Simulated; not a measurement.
A structure relaxed at PBE0-D4/def2-TZVP, charge 0, multiplicity 1:

```xyz
13

C    -1.5340    1.0139   -1.0779
Sn    0.1938    1.3629    0.1211
N     1.2652   -0.3634    0.1613
Si    0.7295   -1.8778    0.7480
H    -1.2283    0.7500   -2.0901
H    -2.1073    0.1901   -0.6522
H    -2.1630    1.9040   -1.1118
H     1.2551    2.5237   -0.5498
H    -0.2392    1.7862    1.7236
H     2.2413   -0.2591   -0.0710
H    -0.7277   -1.7338    1.0253
H     0.9160   -2.9832   -0.2360
H     1.3984   -2.3136    2.0092
```

(1) Give its formula and SMILES.

(2) Point group (tolerance 0.08 Å, 0.16 Å for H)?

(3) Summarise the bond lengths by kind.

Results:

(1) CH9NSiSn, `[CH3][SnH2][NH][SiH3]`.

(2) C1.

(3) 1 × C–Sn 2.132 Å; 3 × C–H 1.090 Å; 1 × N–Sn 2.032 Å; 2 × H–Sn 1.710 to 1.713 Å; 1 × N–Si 1.710 Å; 1 × H–N 1.009 Å; 3 × H–Si 1.490 to 1.493 Å.

Program: an electronic-structure code.

Wall-clock times of runs on this molecule (13 atoms): PBE0-D4/def2-TZVP relaxation, 98 s; PBE0-D4/def2-TZVP vibrational analysis, 3.5 min. They ran on 4 threads of Arm Neoverse V1. The hosts were shared, and the program was a development build.
